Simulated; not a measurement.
Worked example: C3H9AlO + C4H10S → C3H9AlS + C4H10O

Gas-phase species: C3H9AlO `C[CH](C)[AlH][OH]`, singlet; C4H10S (isobutyl mercaptan) `CC(C)CS`, singlet; C3H9AlS `C[CH](C)[AlH][SH]`, singlet; C4H10O (2-methyl-1-propanol) `CC(C)CO`, singlet. The partners trade OH for SH: Al–OH and C–SH bonds give way to Al–SH and C–OH.

Shapes, held fixed at every level: PBE0-D4/def2-TZVP. Flexible molecules stand in one conformer, not always the lowest. Programs: an electronic-structure code. Electronic energies: no zero-point or thermal term.

At CCSD(T)/CBS estimate; 1 Eh = 2625.50 kJ/mol:

```
species  energy (Eh)
C3H9AlO  -436.821316
 C4H10S  -556.014459
C3H9AlS  -759.408972
 C4H10O  -233.406904
```

Work out ΔE of the reaction at this level.


1. Products less reactants: (-759.408972) + (-233.406904) − [(-436.821316) + (-556.014459)] = 0.019899 Eh = +52.2 kJ/mol.

Other levels give +41.8 (PBE-D4/def2-TZVPP) to +50.2 kJ/mol (B3LYP-D4/def2-TZVPP). No measured value is set beside it here. The CBS estimate extrapolates MP2 from def2-TZVPP and def2-QZVPP and adds CCSD(T) − MP2 in the triple-zeta set, cores frozen.

Time and hardware: 26 timed runs behind this (inputs of 14 to 15 atoms) needed 2.5 s to 16 min of wall time each (median 11 s), on 4 threads of various AMD EPYC, Arm Neoverse and Intel Xeon processors. The hosts were shared, and the program was a development build.
